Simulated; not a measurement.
## Molecular dynamics of FGeH$_{5}$

Input file:

```yaml
crystal:
  periodic: [false, false, false]
  atoms:
    - { symbol: Ge, position_ang: [-0.392413, -0.11437, 0.3685] }
    - { symbol: H, position_ang: [1.30494, -0.497204, -0.258207] }
    - { symbol: H, position_ang: [-0.711596, -1.629784, 0.271425] }
    - { symbol: H, position_ang: [-1.708754, 0.670132, 0.103583] }
    - { symbol: H, position_ang: [0.205146, 0.330178, 1.725232] }
    - { symbol: H, position_ang: [1.053836, 0.236247, -0.921817] }
    - { symbol: F, position_ang: [0.248842, 1.004802, -1.288717] }
magnetization:
  spin_polarized: true
basis:
  gaussian: { orbitals: def2-SVP }
hamiltonian:
  xc: pbe
  dispersion: d4
md:
  timestep: 0.5
  n_steps: 200
  ensemble: nve
  temperature: 100.0
  initial_velocities: maxwell_boltzmann
  seed: 8671
```

Run as:

```bash
$ dft run input.yaml --threads 2 --pin off --max-ram 3072MiB --backend cpu --events-out ev --progress --plain --runs-dir out
```

It starts at the highest image of a converged band. Of that band: Neighbouring images differ by up to 1.4 eV, so the band resolves the path poorly. A vibrational analysis at the climbing image gives one clearly imaginary mode, 990i cm⁻¹: a first-order saddle point.

Output, in part (step lines, the closing report, with atoms numbered from 0):

```
md step     0: t =     0.00 fs  T =   100.0 K  F+E_penalty+E_count = -59293.84083631 eV  E_kin = 0.064630 eV  conserved = -59293.77620631 eV  (25 SCF iters)
md step     1: t =     0.50 fs  T =    98.6 K  F+E_penalty+E_count = -59293.83993617 eV  E_kin = 0.063738 eV  conserved = -59293.77619865 eV  (30 SCF iters)
md step     2: t =     1.00 fs  T =    94.7 K  F+E_penalty+E_count = -59293.83735213 eV  E_kin = 0.061174 eV  conserved = -59293.77617817 eV  (30 SCF iters)
md step     3: t =     1.50 fs  T =    88.6 K  F+E_penalty+E_count = -59293.83340906 eV  E_kin = 0.057261 eV  conserved = -59293.77614777 eV  (30 SCF iters)
md step     4: t =     2.00 fs  T =    81.2 K  F+E_penalty+E_count = -59293.82858720 eV  E_kin = 0.052476 eV  conserved = -59293.77611168 eV  (30 SCF iters)
md step     5: t =     2.50 fs  T =    73.3 K  F+E_penalty+E_count = -59293.82345854 eV  E_kin = 0.047385 eV  conserved = -59293.77607389 eV  (30 SCF iters)
md step     6: t =     3.00 fs  T =    65.9 K  F+E_penalty+E_count = -59293.81861489 eV  E_kin = 0.042575 eV  conserved = -59293.77604019 eV  (30 SCF iters)
md step     7: t =     3.50 fs  T =    59.7 K  F+E_penalty+E_count = -59293.81458909 eV  E_kin = 0.038575 eV  conserved = -59293.77601426 eV  (30 SCF iters)
[... lines left out ...]
Total energy: -59294.86838567 eV, -2179.0462216681 hartree
Atom 0 at    -0.556162    -0.425352     0.836846 Å, force     0.125085    -0.689976     0.476667 eV/Å
Atom 1 at     0.805218    -0.299646     0.173723 Å, force     0.493654    -0.039552    -0.336424 eV/Å
Atom 2 at    -1.153020    -1.845853     0.526822 Å, force     0.087299     0.369537     0.079877 eV/Å
Atom 3 at    -1.423617     0.682153     0.265977 Å, force    -0.399568     0.320401     0.004882 eV/Å
Atom 4 at    -0.253931    -0.306081     2.370099 Å, force    -0.297133     0.055925    -0.248036 eV/Å
Atom 5 at     1.743082     1.851264    -2.900967 Å, force     1.433538    -0.498568     0.265416 eV/Å
Atom 6 at     0.897442     2.142085    -3.053473 Å, force    -1.442876     0.482232    -0.242381 eV/Å
Dipole moment:     0.299900    -0.094727     0.054513 e Å
```

The steps, from the saved trajectory:

```csv
time (fs),T (K),potential energy less start (eV),conserved less start (meV/atom)
0.0,100,0.000,0.00
3.0,66,0.022,0.02
6.0,61,0.026,0.02
9.0,96,0.002,0.01
12.0,130,-0.019,0.03
15.0,280,-0.116,-0.01
18.0,400,-0.194,0.02
21.0,557,-0.295,-0.01
24.0,735,-0.410,0.01
27.0,884,-0.507,0.00
30.0,1031,-0.602,-0.01
33.0,1195,-0.708,0.02
36.0,1327,-0.793,0.01
39.0,1497,-0.903,-0.05
42.0,1627,-0.987,0.00
45.0,1691,-1.028,0.04
48.0,1829,-1.118,-0.06
51.0,1871,-1.145,-0.04
54.0,1855,-1.134,0.05
57.0,1906,-1.167,-0.04
60.0,1870,-1.144,-0.04
63.0,1838,-1.123,0.03
66.0,1846,-1.128,0.02
69.0,1838,-1.124,-0.02
72.0,1851,-1.132,-0.02
75.0,1812,-1.106,0.04
78.0,1784,-1.088,0.01
81.0,1791,-1.093,-0.06
84.0,1722,-1.048,0.03
87.0,1719,-1.046,0.04
90.0,1769,-1.079,-0.06
93.0,1745,-1.063,-0.02
96.0,1743,-1.062,0.03
99.0,1726,-1.051,-0.01
```

All steps were run. The conserved energy stayed within 0.069 meV per atom of its start (net change 0.057 meV per atom), so the integration is sound. The system heated up, since it started high on the potential surface and ran downhill. A run of 0.1 ps of so small a system gives no equilibrium averages. The orbitals stay closed-shell, which can raise the energy where a bond breaks towards radicals; this wasn't checked here.

The step under study would form Ge1–F7, H2–H6 and break Ge1–H2, H6–F7. These pairs go: Ge1–F7 2.10 → 4.88 Å, H2–H6 1.02 → 3.87 Å, Ge1–H2 1.85 → 1.52 Å, H6–F7 1.17 → 0.91 Å. In the last frame they stand as before the step (other bonds may differ from the relaxed reactants and products). It ends as FH + GeH4. Pairs count as bonded within 1.25 times the sum of covalent radii (0.12 Å more for H–H).

Last frame:

```xyz
7
Properties=species:S:1:pos:R:3
Ge -0.556 -0.425 0.837
H 0.805 -0.300 0.174
H -1.153 -1.846 0.527
H -1.424 0.682 0.266
H -0.254 -0.306 2.370
H 1.743 1.851 -2.901
F 0.897 2.142 -3.054
```

Time of the run: 2.1 min on 2 threads of Intel(R) Xeon(R) Platinum 8559C (Emerald Rapids), with other jobs on the host, peak memory 0.15 GiB.
